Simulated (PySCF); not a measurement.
## Electric field gradients and quadrupole coupling constants

Species: C₄F₃O₂ (charge -1).
SMILES with atom numbers: `[O:1]=[C:2]([O-:3])[C:4]#[C:5][C:6]([F:7])([F:8])[F:9]`

Structure used (PBE0-D3(BJ)/def2-SVP), in Å, numbered top down from 1:
```
atom  x, y, z in Å
O1     3.027    0.698   -0.066
C2     2.366   -0.328   -0.260
O3     2.673   -1.480   -0.585
C4     0.865   -0.128   -0.061
C5    -0.333    0.036    0.099
C6    -1.751    0.240    0.270
F7    -2.066    0.698    1.498
F8    -2.253    1.132   -0.605
F9    -2.473   -0.886    0.103
```

Field gradients from the PBE0/pcSseg-1 density (PySCF, non-relativistic), principal values in atomic units, ordered |Vxx| ≤ |Vyy| ≤ |Vzz|:

```json
{"atom": "O1", "Vxx": "0.4344", "Vyy": "0.9147", "Vzz": "-1.3492"}
{"atom": "O3", "Vxx": "0.4359", "Vyy": "0.9159", "Vzz": "-1.3517"}
```

Question: Find the asymmetry η = (Vxx − Vyy)/Vzz and the couplings χ = eQV/h (234.96 MHz × Q in barn × V in au), with Q(17O) = −0.0256 b.

Answer: 
```tsv
atom	environment	nucleus	η	χzz (MHz)	χxx (MHz)	χyy (MHz)
O1	carboxylate oxygen	17O	0.36	8.12	-2.61	-5.50
O3	carboxylate oxygen	17O	0.36	8.13	-2.62	-5.51
```

The tensor is traceless: Vxx + Vyy + Vzz = 0.

Question: What is Vzz at O1 in SI units (1 au = 9.71736 × 10²¹ V/m²)?

Answer: -1.3492 au = -13.110 × 10²¹ V/m².

Isolated species at its PBE0-D3(BJ)/def2-SVP geometry, gas phase. The pcSseg-1 basis has no diffuse functions, a weakness for an anion. With a basis this small, the couplings can be 20 % off.

The PBE0/pcSseg-1 NMR shielding run behind this (9 atoms in its input) took 14 s of wall time on one thread of Arm Neoverse V1, with a peak memory of 0.87 GiB. The host was shared with other jobs.
